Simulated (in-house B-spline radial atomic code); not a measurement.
Successive ionisation energies of moscovium; each step leads to the configuration of the next row (after the last: [He] 2s2 2p6). Dirac energy differences include first-order Breit, QED and recoil terms. NIST's values go from ground level to ground level; the uncertainty of those that are theory runs from under 0.1 % in few-electron ions to several per cent in heavy many-electron ones. Computed with a B-spline radial code for spherical atoms: Dirac-Hartree-Fock, average of the configuration, finite nuclei.

For ions that NIST doesn't list, the configuration is carried over from the isoelectronic series.

| ion | configuration | ionisation energy (eV) | highest orbital | largest mean radius (bohr) |
| --- | --- | --- | --- | --- |
| Mc91+ | [Ar] 3d6 | 14252.5 | 3d5/2 | 0.11292 |
| Mc92+ | [Ar] 3d5 | ? | ? | ? |
| Mc93+ | [Ar] 3d4 | 14728.5 | 3d5/2 | 0.11209 |
| Mc94+ | [Ar] 3d3 | 14969.0 | 3d5/2 | 0.11169 |
| Mc95+ | [Ar] 3d2 | 15211.1 | 3d5/2 | 0.11128 |
| Mc96+ | [Ar] 3d1 | 15455.0 | 3d5/2 | 0.11087 |
| Mc97+ | [Ne] 3s2 3p6 | ? | ? | ? |
| Mc98+ | [Ne] 3s2 3p5 | 17865.2 | 3p3/2 | 0.11004 |
| Mc99+ | [Ne] 3s2 3p4 | 18093.3 | 3p3/2 | 0.10965 |
| Mc100+ | [Ne] 3s2 3p3 | 18322.7 | 3p3/2 | 0.10927 |
| Mc101+ | [Ne] 3s2 3p2 | 18553.2 | 3p3/2 | 0.10888 |
| Mc102+ | [Ne] 3s2 3p1 | 18784.9 | 3p3/2 | 0.1085 |
| Mc103+ | [Ne] 3s2 | ? | ? | ? |
| Mc104+ | [Ne] 3s1 | 21927.8 | 3s1/2 | 0.095633 |

(1) Fill in the row of Mc92+.

(2) Fill in the row of Mc97+.

(3) Fill in the row of Mc103+.

Answers

(1) ionisation energy (eV): 14489.6; highest orbital: 3d5/2; largest mean radius (bohr): 0.11251.

(2) ionisation energy (eV): 17638.2; highest orbital: 3p3/2; largest mean radius (bohr): 0.11047.

(3) ionisation energy (eV): 21670.9; highest orbital: 3s1/2; largest mean radius (bohr): 0.095917.

Cost: 15 timed runs behind this took 0.31 to 0.75 s of wall time each (median 0.43 s), on one thread (processor not recorded).
